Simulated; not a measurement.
Values are calculated unless marked as measured or tabulated.
Species: Th III. Configuration: [Xe] 4f14 5d10 5f3 6p6 6d1 (not the ground configuration).

Code: a radial shooting solver on a logarithmic mesh with Libxc functionals. Model: scalar-relativistic Kohn-Sham, PBEsol, spin-polarised, spherical densities, finite nucleus; open shells are filled with parallel spins first (spin-orbit coupling, left out, can overturn this in heavy ions); Fermi nuclear charge, rms radius 5.7848 fm.

Energy parts (hartree):
total: -26423.2122
kinetic: 30760.5964
electron-nucleus: -66581.5705
Hartree: 9844.4816
exchange-correlation: -446.7196

Orbitals (lengths in bohr, moments of r in powers of bohr):
orbital	occ.	eigenvalue (hartree)	<r^2>
1s down	1	-4038.183	0.0002787
1s up	1	-4038.183	0.0002787
2s up	1	-749.1973	0.004176
2s down	1	-749.1967	0.004176
2p up	3	-627.5840	0.003690
2p down	3	-627.5835	0.003690
3s up	1	-187.9968	0.02674
3s down	1	-187.9895	0.02674
3p up	3	-154.0203	0.02844
3p down	3	-154.0128	0.02843
3d up	5	-123.4139	0.02364
3d down	5	-123.4078	0.02364
4s up	1	-47.47697	0.1243
4s down	1	-47.47146	0.1243
4p up	3	-36.36050	0.1443
4p down	3	-36.35573	0.1443
4d up	5	-24.79525	0.1582
4d down	5	-24.79010	0.1582
4f up	7	-12.40760	0.1611
4f down	7	-12.39992	0.1610
5s up	1	-10.70204	0.5452
5s down	1	-10.67537	0.5438
5p up	3	-7.31993	0.6951
5p down	3	-7.28350	0.6924
5d up	5	-3.67980	0.9946
5d down	5	-3.63010	0.9882
6s up	0	-2.10436	2.686
6s down	0	-2.03255	2.688
6p up	3	-1.29784	4.013
6p down	3	-1.22868	4.042
5f up	3	-0.54697	3.336
6d up	1	-0.54205	8.821
6d down	0	-0.48496	9.243
5f down	0	-0.48020	3.417
7p up	0	-0.37149	22.93

The highest occupied level is 6d up at -14.750 eV. The configuration is held as typed, so some empty levels lie below it. Spin moment in Bohr magnetons: 4. Summed over all electrons, <r^2> = 63.60 bohr^2, which gives a Langevin (diamagnetic) susceptibility term of -50.4 x 10^-6 cm^3/mol. The electron density at the nucleus is 5.718e+06 e/bohr^3 (large components only).

Time and hardware: the run behind this needed 0.44 s (wall time) on one thread (processor not recorded).
